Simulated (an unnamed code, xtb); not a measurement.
Two conformers of AlBrH4NSi

We compare I, `[SiH3][NH][Al][Br]`, a doublet, with II, `[SiH3][NH][Al][Br]`, a doublet. Both are isolated molecules in the gas phase, relaxed with B3LYP-D3(BJ)/def2-SVP.

I (Å):

```xyz
8

Al   -1.1293    2.4436    1.7717
Br    0.6851    3.7555    1.2887
N    -1.6457    1.2179    0.5650
Si   -1.0142    0.7791   -1.0138
H     0.1593    1.6474   -1.2925
H    -0.5933   -0.6548   -1.0542
H    -2.0399    0.9705   -2.0845
H    -2.4604    0.6684    0.8434
```

II (Å):

```xyz
8

Al   -1.8654    1.8399    1.1245
Br   -2.0045    4.0785    0.6391
N    -2.0384    0.7136   -0.2639
Si   -1.9922   -1.0339   -0.3040
H    -0.8865   -1.5509   -1.1655
H    -3.2687   -1.6221   -0.8108
H    -1.7697   -1.4920    1.0981
H    -2.1867    1.1648   -1.1695
```

Energies in hartree; the thermal terms are from B3LYP-D3(BJ)/def2-SVP harmonic frequencies (ideal gas, rigid rotor, one conformer each, 200 K, 1 atm) and include the zero-point energy:

```
                               I            II
E, CCSD(T)/def2-SVP  −3160.213005  −3160.213767
    E, MP2/def2-SVP  −3160.164459  −3160.165327
  E, MP2/def2-TZVPP  −3160.861744  −3160.862226
  zero-point energy      0.042200      0.042096
       H(200 K) − E      0.046645      0.046563
       G(200 K) − E      0.021378      0.021549
```

Q: Correct the CCSD(T) difference for the basis set by the MP2 change, then work out ΔE, ΔE₀, ΔH and ΔG for I → II in kcal/mol (1 Eh = 627.51 kcal/mol) and the equilibrium ratio [II]/[I].

A: 1. Differences II − I: CCSD(T) −0.000762, MP2 in the small set −0.000868, MP2 in the large set −0.000482 Eh.
2. ΔE = −0.000762 + (−0.000482 − (−0.000868)) = −0.000376 Eh = −0.24 kcal/mol.
3. ΔE₀ = ΔE + ΔZPE = −0.000376 + (−0.000104) Eh = −0.30 kcal/mol.
4. ΔH = ΔE + (−0.000082) Eh = −0.29 kcal/mol.
5. ΔG = ΔE + (+0.000171) Eh = −0.13 kcal/mol, so ΔS = (ΔH − ΔG)/T = −3.3 J/(mol K).
6. kT = 0.6334 mEh, so K = [II]/[I] = exp(−ΔG/kT) = exp(+0.32) ≈ 1.4.

The two are too close for this level to say which is favoured. An error of 1 kcal/mol in ΔG would change K by a factor of 12. Mirror images and further conformers aren't counted.

Other levels gave ΔE = −0.1 (B3LYP-D3(BJ)/def2-SVP); −1.0 (HF/def2-SVP); −0.5 (MP2/def2-SVP); −0.5 (CCSD(T)/def2-SVP) kcal/mol. Open shells are spin-unrestricted. The correlated steps freeze 20 core orbitals; the filled d shell of Br is correlated, in a basis made for valence electrons. Programs: unnamed code.

The unnamed code was a development build.
